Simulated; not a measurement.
Results of a calculation; reference values are marked as such.
Valence configurations of Po IV. Level of theory: scalar-relativistic Kohn-Sham, BLYP, spin-polarised, spherical densities, finite nucleus; open shells are filled with parallel spins first (spin-orbit coupling, left out, can overturn this in heavy ions); Fermi nuclear charge, rms radius 5.5628 fm (a radial shooting solver on a logarithmic mesh with Libxc functionals). Energies are relative to [Hg] 6p1; eigenvalues in eV for spin up.

[
 {"valence": "[Hg] 6p1", "E (eV)": "0.000", "moment (Bohr magnetons)": "1", "e(4f)": "-202.16", "e(5d)": "-61.896", "e(6p)": "-30.375", "e(6s)": "-43.893"},
 {"valence": "[Xe] 4f14 5d10 6s1.5 6p1.5", "E (eV)": "6.278", "moment (Bohr magnetons)": "2", "e(4f)": "-203.03", "e(5d)": "-62.762", "e(6p)": "-31.040", "e(6s)": "-44.703"},
 {"valence": "[Xe] 4f14 5d10 6s1 6p2", "E (eV)": "12.306", "moment (Bohr magnetons)": "3", "e(4f)": "-203.86", "e(5d)": "-63.588", "e(6p)": "-31.652", "e(6s)": "-45.455"},
 {"valence": "[Xe] 4f14 5d9 6s2 6p2", "E (eV)": "32.591", "moment (Bohr magnetons)": "3", "e(4f)": "-209.22", "e(5d)": "-67.425", "e(6p)": "-32.465", "e(6s)": "-46.821"},
 {"valence": "[Xe] 4f14 5d8 6s2 6p3", "E (eV)": "67.681", "moment (Bohr magnetons)": "5", "e(4f)": "-216.29", "e(5d)": "-72.862", "e(6p)": "-34.407", "e(6s)": "-49.582"},
 {"valence": "[Xe] 4f13 5d10 6s2 6p2", "E (eV)": "181.00", "moment (Bohr magnetons)": "3", "e(4f)": "-224.56", "e(5d)": "-69.371", "e(6p)": "-32.713", "e(6s)": "-47.201"},
 {"valence": "[Xe] 4f13 5d10 6p4", "E (eV)": "210.55", "moment (Bohr magnetons)": "3", "e(4f)": "-228.02", "e(5d)": "-72.462", "e(6p)": "-34.230", "e(6s)": "-"},
 {"valence": "[Xe] 4f13 5d8 6s2 6p4", "E (eV)": "260.89", "moment (Bohr magnetons)": "5", "e(4f)": "-239.14", "e(5d)": "-80.493", "e(6p)": "-36.195", "e(6s)": "-52.371"},
 {"valence": "[Xe] 4f12 5d10 6s2 6p3", "E (eV)": "380.89", "moment (Bohr magnetons)": "5", "e(4f)": "-247.54", "e(5d)": "-76.998", "e(6p)": "-34.951", "e(6s)": "-50.408"},
 {"valence": "[Xe] 4f11 5d10 6s2 6p4", "E (eV)": "602.33", "moment (Bohr magnetons)": "5", "e(4f)": "-271.25", "e(5d)": "-84.822", "e(6p)": "-36.724", "e(6s)": "-53.187"}
]

NIST lists [Hg] 6p1 as the ground configuration; this level of theory agrees among the configurations tried. The energies are those of spherical high-spin densities, not of single terms.

Timing: 10 timed runs behind this took 0.4 to 0.43 s of wall time each (median 0.41 s), on one thread (processor not recorded).
